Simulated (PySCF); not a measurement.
Computed spin Hamiltonian

Compound: C₅H₉O₃ (doublet state).
Numbering: `[CH2:1][O:2][C@@H:3]1[O:4][CH2:5][O:6][C@@H:7]1[CH3:8]` (hydrogens: H9, H10 on C1; H11 on C3; H12, H13 on C5; H14 on C7; H15, H16, H17 on C8)

Geometry (GFN2-xTB, Å), atoms numbered from 1 in this order:
```
atom  x, y, z in Å
C1     2.459   -0.755    0.325
O2     1.112   -0.805    0.099
C3     0.572    0.302   -0.561
O4     0.673    1.477    0.198
C5    -0.541    1.583    0.894
O6    -1.532    1.145    0.017
C7    -0.959    0.105   -0.765
C8    -1.460   -1.270   -0.346
H9     2.965    0.188    0.243
H10    2.805   -1.535    0.973
H11    1.115    0.478   -1.502
H12   -0.716    2.630    1.151
H13   -0.514    0.964    1.811
H14   -1.233    0.304   -1.807
H15   -2.539   -1.302   -0.468
H16   -1.000   -2.034   -0.965
H17   -1.214   -1.465    0.694
```

The hyperfine couplings belong to this conformer and change with its torsions.

Theory: UKS B3LYP, pcH-1 on C H O, non-relativistic, mean-field spin-orbit, GIAO in PySCF. One conformer (not necessarily the lowest) at the GFN2-xTB geometry, without solvent, vibrations or thermal averaging. A GFN2-xTB geometry isn't a minimum of the functional, and hyperfine couplings can be far from their values at a DFT geometry. Stability of the SCF solution: not tested.

```json
{
  "g1, g2, g3": "2.00220, 2.00348, 2.00418",
  "g_iso": "2.00329",
  "Form of g": "rhombic: the two nearest values differ by 35 % of g3 − g1",
  "⟨S²⟩": "0.7532 (exact 0.7500)",
  "α and β electrons": "32, 31",
  "HOMO–LUMO gap, α and β orbitals": "6.26, 6.15 eV"
}
```

Isotropic coupling and dipolar principal values T1 to T3, in mT; ρ(0) is the spin density at the nucleus (MHz turned into mT with g_iso):

```tsv
atom	isotope	a_iso	T1	T2	T3	Mulliken spin population	ρ(0) (bohr⁻³)
C1	13C	4.87	-2.76	-2.70	5.45	0.95	0.1215
O2	17O	-0.78	-2.22	1.06	1.16	0.11	0.0362
C3	13C	-0.17	-0.05	-0.03	0.08	-0.01	-0.0044
O4	17O	0.00	-0.11	0.04	0.07	0.01	0.0002
C5	13C	0.01	-0.01	-0.01	0.03	0.00	0.0003
O6	17O	0.00	-0.01	0.00	0.01	0.00	-0.0002
C7	13C	-0.05	-0.02	-0.01	0.03	0.00	-0.0014
C8	13C	-0.01	-0.02	-0.01	0.03	0.00	-0.0002
H9	1H	-1.43	-1.29	-0.03	1.32	-0.04	-0.0090
H10	1H	-1.68	-1.28	-0.05	1.33	-0.04	-0.0105
H11	1H	0.36	-0.16	-0.13	0.29	0.02	0.0022
H12	1H	0.00	-0.03	-0.03	0.06	0.00	0.0000
H13	1H	0.00	-0.06	-0.05	0.11	0.00	0.0000
H14	1H	-0.01	-0.04	-0.04	0.08	0.00	0.0000
H15	1H	-0.01	-0.03	-0.02	0.05	0.00	0.0000
H16	1H	0.01	-0.06	-0.05	0.12	0.00	0.0001
H17	1H	0.01	-0.07	-0.06	0.13	0.00	0.0001
```

Largest spin populations (Mulliken): C1 (+0.95) and O2 (+0.11). No atom but C1 exceeds +0.15. The angles at C1 add up to 354.2°, so it is nearly planar; its axial dipolar tensor and the negative couplings of its protons fit spin in a p orbital normal to that plane.

Axes: g2 points within 12° of the C1–O2 bond and g3 points within 14° of the O2–C3 bond.

Under fast tumbling the dipolar parts average out, and these isotropic splittings remain: 2 × 1H (H9/H10, I = 1/2, 3 lines) with 1.55 mT and 1 × 1H (H11, I = 1/2, 2 lines) with 0.36 mT.

Class means assume fast exchange of nuclei equivalent by connectivity; if that motion is slow, each nucleus keeps its own coupling. The 1H value of -43.6 MHz is a mean of couplings from -47.0 to -40.1 MHz in this one geometry, not an average over conformers.

The 17O coupling of O2 (-21.9 MHz) shows only in satellite lines or after enrichment, since that isotope makes up about 0.038 % of natural oxygen.

The 13C coupling of C1 (136.6 MHz) shows only in satellite lines or after enrichment, since that isotope makes up about 1.07 % of natural carbon.

Cost: the PySCF run behind this (17 atoms in its input) needed 62 s of wall time on one thread of Arm Neoverse V2, with a peak memory of 0.96 GiB. The host was shared with other jobs, which can slow a run.
